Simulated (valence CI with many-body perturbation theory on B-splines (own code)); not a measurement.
**Th7+ in brief**

Method: configuration interaction combined with many-body perturbation theory (CI+MBPT): five valence electrons over a frozen Dirac-Fock core [Xe] 4f14 5d10, a basis of 9 s, 9 p, 8 d, 6 f, 3 g, 1 h functions for each j, with the one-electron correlation potential Σ1, the two-electron term Σ2, the three-electron term Σ3, Breit, model QED; selected CI, second order for the rest, scaled by the run's own slope (own B-spline code, finite nucleus).

No measured spectrum was set against this ion. As an estimate, levels hold to about 250 cm⁻¹ or 0.2 % of their energy and the worst to 1 %, as in measured heavy ions of charge 2 to 7; those with d or f electrons hold less well. Core correlation moves these levels by up to 13000 cm⁻¹, and in measured spectra 5 to 20 % of such shifts remained as error; rates that hang on mixing are uncertain with them. Among the levels kept, up to 530 cm⁻¹ of a level comes from second order outside the variational space, and about a tenth of that is noise between levels of different J, which matters for small intervals.

Levels are named by their leading jj configuration (3d3/2^4 stands for four electrons in 3d with j = 3/2), which in mixed levels can hold well under half, so a name can repeat and another be missing.

Rates and lifetimes use the calculated energies. Strong lines usually hold to 10 to 20 %, long lifetimes can be off by a factor of two.

Q: What is the ground level?

A: (6s^2 6p1/2^2 6p3/2) J=3/2, composition 42 % 6s2 6p3 2P° + 32 % 6s2 6p3 4S° + 24 % 6s2 6p3 2D°, g = 1.415.

Q: What is the ionisation energy?

A: 95.997 eV; NIST lists 95 ± 2.1 eV (theoretical).

Q: Name the longest-lived excited levels whose lifetime is computed, and their main decay.

A: (5f7/2 6s^2 6p1/2 6p3/2) J=11/2 at 196260 cm⁻¹ lives 3.94 ms, mostly by E2 to (5f7/2 6s^2 6p1/2^2) J=7/2; (5f5/2 6s^2 6p1/2^2) J=5/2 at 115110 cm⁻¹ lives 794 μs, mostly by E2 to (6s^2 6p1/2^2 6p3/2) J=3/2; (6s^2 6p1/2 6p3/2^2) J=5/2 at 75917 cm⁻¹ lives 643 μs, mostly by M1 to (6s^2 6p1/2^2 6p3/2) J=3/2.

Q: Among levels below 294660 cm⁻¹, which E1 lines absorb most strongly from the ground level?

A: to (6s^2 6p1/2 6p3/2 6d3/2) J=5/2 at 34.34 nm, f = 1.13; to (6s^2 6p1/2^2 6d5/2) J=5/2 at 44.43 nm, f = 0.627; to (6s 6p1/2^2 6p3/2^2) J=3/2 at 42.26 nm, f = 0.262.

Q: Where does the other parity begin?

A: At (6s^2 6p1/2^2 6d3/2) J=3/2, 200330 cm⁻¹.

Q: How well does LS coupling describe the low levels?

A: Among the lowest 20 levels the leading LS term, summed over configurations, holds 53 % on average. For single configurations the figures are 52 % in LS and 88 % in jj coupling. Terms mix most in the J = 7/2 level at 123430 cm⁻¹, where the leading one holds 28 %.

Timing: the calculation behind this took 13 min on one thread of Intel Xeon at 2.3 GHz. The host was shared, so the time is rough.
